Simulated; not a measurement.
## Nudged elastic band run: Si₅H₂F

Input:

```yaml
crystal:
  lattice:
    - [7.67918, 0.0, 0.0]
    - [0.0, 7.67918, 0.0]
    - [0.0, 0.0, 18.79802]
  atoms:
    - { symbol: H, position: [0.409392, 0.0, 0.0531971] }
    - { symbol: H, position: [0.090608, 0.0, 0.0531971] }
    - { symbol: H, position: [0.909392, 0.0, 0.0531971] }
    - { symbol: H, position: [0.590608, 0.0, 0.0531971] }
    - { symbol: H, position: [0.409392, 0.5, 0.0531971] }
    - { symbol: H, position: [0.090608, 0.5, 0.0531971] }
    - { symbol: H, position: [0.909392, 0.5, 0.0531971] }
    - { symbol: H, position: [0.590608, 0.5, 0.0531971] }
    - { symbol: Si, position: [0.25, 0.0, 0.0992392] }
    - { symbol: Si, position: [0.75, 0.0, 0.0992392] }
    - { symbol: Si, position: [0.25, 0.5, 0.0992392] }
    - { symbol: Si, position: [0.75, 0.5, 0.0992392] }
    - { symbol: Si, position: [0.24995528, 0.24987257, 0.17000989] }
    - { symbol: Si, position: [0.74999502, 0.25007125, 0.16816848] }
    - { symbol: Si, position: [0.24999341, 0.749551, 0.17225819] }
    - { symbol: Si, position: [0.7499874, 0.75057999, 0.1745675] }
    - { symbol: Si, position: [-0.00352866, 0.24606397, 0.23994781] }
    - { symbol: Si, position: [0.50347225, 0.24610764, 0.23992542] }
    - { symbol: Si, position: [0.00358818, 0.75215937, 0.24794108] }
    - { symbol: Si, position: [0.49638964, 0.75216884, 0.24794434] }
    - { symbol: Si, position: [0.0232662, 0.00951515, 0.31876678] }
    - { symbol: Si, position: [0.47674129, 0.00956566, 0.31874785] }
    - { symbol: Si, position: [0.01254105, 0.48977373, 0.31563788] }
    - { symbol: Si, position: [0.4874973, 0.4897853, 0.31564756] }
    - { symbol: Si, position: [0.24998386, 0.06922423, 0.40305186] }
    - { symbol: Si, position: [0.75000166, 0.02126312, 0.37523158] }
    - { symbol: Si, position: [0.24999974, 0.38242692, 0.3843045] }
    - { symbol: Si, position: [0.75002197, 0.46813136, 0.37727216] }
    - { symbol: F, position: [0.74983123, -0.06512262, 0.45310361] }
    - { symbol: F, position: [0.25003707, 0.47773892, 0.46193418] }
    - { symbol: F, position: [0.75006642, 0.55996117, 0.45391179] }
    - { symbol: F, position: [0.75000409, 0.24862012, 0.41048501] }
basis:
  ecutwfc: 420.0
kpoints:
  mp_grid: { grid: [2, 2, 1] }
hamiltonian:
  xc: pbe
  pseudopotentials: { kind: paw, paw: { folder: soft_1 } }
scf:
  occupations: { method: gaussian, width: 0.05 }
  lower_state_search: "off"
neb:
  images: 5
  f_tol: 0.05
  initial_path: idpp
  max_iterations: 26
  optimiser: lbfgs
  constraints: [{ sites: [0, 1, 2, 3, 4, 5, 6, 7, 8, 9, 10, 11] }]
  final_atoms:
    - { symbol: H, position: [0.40939201, 0.0, 0.05319709] }
    - { symbol: H, position: [0.09060797, 0.0, 0.05319709] }
    - { symbol: H, position: [0.90939198, 0.0, 0.05319709] }
    - { symbol: H, position: [0.59060795, 0.0, 0.05319709] }
    - { symbol: H, position: [0.40939201, 0.49999998, 0.05319709] }
    - { symbol: H, position: [0.09060797, 0.49999998, 0.05319709] }
    - { symbol: H, position: [0.90939198, 0.49999998, 0.05319709] }
    - { symbol: H, position: [0.59060795, 0.49999998, 0.05319709] }
    - { symbol: Si, position: [0.24999999, 0.0, 0.09923918] }
    - { symbol: Si, position: [0.74999997, 0.0, 0.09923918] }
    - { symbol: Si, position: [0.24999999, 0.49999998, 0.09923918] }
    - { symbol: Si, position: [0.74999997, 0.49999998, 0.09923918] }
    - { symbol: Si, position: [0.25004032, 0.25000465, 0.16879382] }
    - { symbol: Si, position: [0.75006015, 0.24998418, 0.16881665] }
    - { symbol: Si, position: [0.24997774, 0.74998897, 0.17374892] }
    - { symbol: Si, position: [0.74999243, 0.7499894, 0.17377832] }
    - { symbol: Si, position: [7.37e-05, 0.25005252, 0.23967054] }
    - { symbol: Si, position: [0.50002312, 0.25008443, 0.23965603] }
    - { symbol: Si, position: [7.01e-06, 0.75009957, 0.24843925] }
    - { symbol: Si, position: [0.49996024, 0.75009621, 0.24842769] }
    - { symbol: Si, position: [3.0e-07, 0.00875416, 0.31732807] }
    - { symbol: Si, position: [0.49995295, 0.00877057, 0.31730621] }
    - { symbol: Si, position: [-0.00011297, 0.4914276, 0.31729679] }
    - { symbol: Si, position: [0.50002908, 0.49144472, 0.31729258] }
    - { symbol: Si, position: [0.2499849, 0.09188888, 0.3813889] }
    - { symbol: Si, position: [0.74995652, 0.09168517, 0.38137607] }
    - { symbol: Si, position: [0.24995862, 0.40869663, 0.38140399] }
    - { symbol: Si, position: [0.74994625, 0.40840186, 0.38146932] }
    - { symbol: F, position: [0.74991511, 0.01927973, 0.46253396] }
    - { symbol: F, position: [0.25000961, 0.48111162, 0.46257599] }
    - { symbol: F, position: [0.75000366, 0.48042732, 0.46268666] }
    - { symbol: F, position: [1.25011622, 0.01982044, 0.4625973] }
  order_check: true
```

Launched with:

```bash
$ dft run input.yaml --threads 2 --pin off --max-ram 5120MiB --backend cpu --events-out ev --progress --plain --runs-dir out
```

Output, in part (warnings, iteration lines):

```
NEB end point (image 0): max|allowed force component| = 2.126e-2 eV/Å (the criterion of neb.relax_end_points is 1.000e-2)
NEB end point (image 6): max|allowed force component| = 6.935e-3 eV/Å (the criterion of neb.relax_end_points is 1.000e-2)
NEB iter   1: max|band force component| = 3.179e0 eV/Å  barrier→ = 3.5352 eV  barrier← = 4.8301 eV  Δτ_max = 0.0520 Å  (88 SCF iters)
NEB iter   2: max|band force component| = 2.983e0 eV/Å  barrier→ = 3.3489 eV  barrier← = 4.6437 eV  Δτ_max = 0.2000 Å  (45 SCF iters)
NEB iter   3: max|band force component| = 2.620e0 eV/Å  barrier→ = 2.8339 eV  barrier← = 4.1288 eV  Δτ_max = 0.2000 Å  (50 SCF iters)
NEB iter   4: max|band force component| = 6.227e0 eV/Å  barrier→ = 2.2311 eV  barrier← = 3.5260 eV  Δτ_max = 0.0960 Å  (54 SCF iters)
NEB iter   5: max|band force component| = 1.866e0 eV/Å  barrier→ = 2.0952 eV  barrier← = 3.3901 eV  Δτ_max = 0.0456 Å  (44 SCF iters)
NEB iter   6: max|band force component| = 1.817e0 eV/Å  barrier→ = 1.9320 eV  barrier← = 3.2268 eV  Δτ_max = 0.2000 Å  (43 SCF iters)
NEB iter   7: max|band force component| = 2.320e0 eV/Å  barrier→ = 1.5486 eV  barrier← = 2.8435 eV  Δτ_max = 0.0359 Å  (43 SCF iters)
NEB iter   8: max|band force component| = 1.421e0 eV/Å  barrier→ = 1.5064 eV  barrier← = 2.8012 eV  Δτ_max = 0.1015 Å  (35 SCF iters)
NEB iter   9: max|band force component| = 3.672e0 eV/Å  barrier→ = 1.3310 eV  barrier← = 2.6259 eV  Δτ_max = 0.0555 Å  (40 SCF iters)
NEB iter  10: max|band force component| = 8.594e-1 eV/Å  barrier→ = 1.3114 eV  barrier← = 2.6063 eV  Δτ_max = 0.0167 Å  (33 SCF iters)
NEB iter  11: max|band force component| = 7.688e-1 eV/Å  barrier→ = 1.2890 eV  barrier← = 2.5838 eV  Δτ_max = 0.1444 Å  (32 SCF iters)
NEB iter  12: max|band force component| = 1.650e0 eV/Å  barrier→ = 1.1390 eV  barrier← = 2.4339 eV  Δτ_max = 0.0257 Å  (42 SCF iters)
NEB iter  13: max|band force component| = 8.352e-1 eV/Å  barrier→ = 1.1354 eV  barrier← = 2.4303 eV  Δτ_max = 0.0409 Å  (31 SCF iters)
NEB iter  14: max|band force component| = 1.308e0 eV/Å  barrier→ = 1.1168 eV  barrier← = 2.4116 eV  Δτ_max = 0.0195 Å  (37 SCF iters)
NEB iter  15: max|band force component| = 5.875e-1 eV/Å  barrier→ = 1.1091 eV  barrier← = 2.4039 eV  Δτ_max = 0.0270 Å  (29 SCF iters)
NEB iter  16: max|band force component| = 7.624e-1 eV/Å  barrier→ = 1.0819 eV  barrier← = 2.3767 eV  Δτ_max = 0.0114 Å  (34 SCF iters)
NEB iter  17: max|band force component| = 5.508e-1 eV/Å  barrier→ = 1.0713 eV  barrier← = 2.3661 eV  Δτ_max = 0.0712 Å  (30 SCF iters)
NEB iter  18: max|band force component| = 2.438e0 eV/Å  barrier→ = 0.9659 eV  barrier← = 2.2608 eV  Δτ_max = 0.0364 Å  (38 SCF iters)
NEB iter  19: max|band force component| = 6.662e-1 eV/Å  barrier→ = 0.9495 eV  barrier← = 2.2443 eV  Δτ_max = 0.0168 Å  (31 SCF iters)
NEB iter  20: max|band force component| = 6.745e-1 eV/Å  barrier→ = 0.9239 eV  barrier← = 2.2187 eV  Δτ_max = 0.0113 Å  (31 SCF iters)
NEB iter  21: max|band force component| = 6.779e-1 eV/Å  barrier→ = 0.9068 eV  barrier← = 2.2016 eV  Δτ_max = 0.0114 Å  (29 SCF iters)
NEB iter  22: max|band force component| = 6.789e-1 eV/Å  barrier→ = 0.9034 eV  barrier← = 2.1982 eV  Δτ_max = 0.0114 Å  (28 SCF iters)
NEB iter  23: max|band force component| = 6.776e-1 eV/Å  barrier→ = 0.9077 eV  barrier← = 2.2026 eV  Δτ_max = 0.2000 Å  (28 SCF iters)
NEB iter  24: max|band force component| = 1.253e0 eV/Å  barrier→ = 0.9595 eV  barrier← = 2.2543 eV  Δτ_max = 0.0235 Å  (40 SCF iters)
NEB iter  25: max|band force component| = 7.316e-1 eV/Å  barrier→ = 0.9495 eV  barrier← = 2.2444 eV  Δτ_max = 0.0388 Å  (30 SCF iters)
NEB iter  26: max|band force component| = 7.866e-1 eV/Å  barrier→ = 0.9214 eV  barrier← = 2.2162 eV  CI = image 1  Δτ_max = 0.0156 Å  (33 SCF iters)
Error: NEB band did not converge after 26 iterations: max|band force component| = 7.87e-1 eV/Å (threshold 5.0e-2); raise `neb.max_iterations` in a new run, which can start from the last band evaluated (`neb.initial_path`, with `crystal.atoms` and `neb.final_atoms` set to its first and last images), …
```

The run ended unconverged. The band didn't meet its force threshold, so its energies are provisional: the largest band force was still 0.79 eV/Å, and over the last iterations the top moved between 0.92 and 0.96 eV. Limits of this set-up: coarse k mesh, thin slab, slab without dipole correction, a typed lattice constant that wasn't relaxed here.

Final band (atoms are numbered from 1 in the order of the input):

```json
{"image": "0", "path coordinate (Å)": "0.00", "energy (eV)": "0.00", "Si26–F32 (Å)": "1.87", "Si28–F32 (Å)": "1.80", "Si25–F32 (Å)": "4.08"}
{"image": "1", "path coordinate (Å)": "1.08", "energy (eV)": "0.92", "Si26–F32 (Å)": "1.73", "Si28–F32 (Å)": "2.21", "Si25–F32 (Å)": "3.50"}
{"image": "2", "path coordinate (Å)": "2.13", "energy (eV)": "0.80", "Si26–F32 (Å)": "1.64", "Si28–F32 (Å)": "2.71", "Si25–F32 (Å)": "3.26"}
{"image": "3", "path coordinate (Å)": "3.20", "energy (eV)": "0.62", "Si26–F32 (Å)": "1.72", "Si28–F32 (Å)": "2.82", "Si25–F32 (Å)": "2.85"}
{"image": "4", "path coordinate (Å)": "4.24", "energy (eV)": "0.03", "Si26–F32 (Å)": "2.64", "Si28–F32 (Å)": "3.44", "Si25–F32 (Å)": "1.79"}
{"image": "5", "path coordinate (Å)": "5.20", "energy (eV)": "-1.02", "Si26–F32 (Å)": "3.54", "Si28–F32 (Å)": "4.33", "Si25–F32 (Å)": "1.63"}
{"image": "6", "path coordinate (Å)": "6.12", "energy (eV)": "-1.29", "Si26–F32 (Å)": "4.17", "Si28–F32 (Å)": "5.10", "Si25–F32 (Å)": "1.62"}
```

Run time: 49 min on 2 threads of Arm Neoverse N1, with other jobs on the host, peak memory 2.7 GiB.
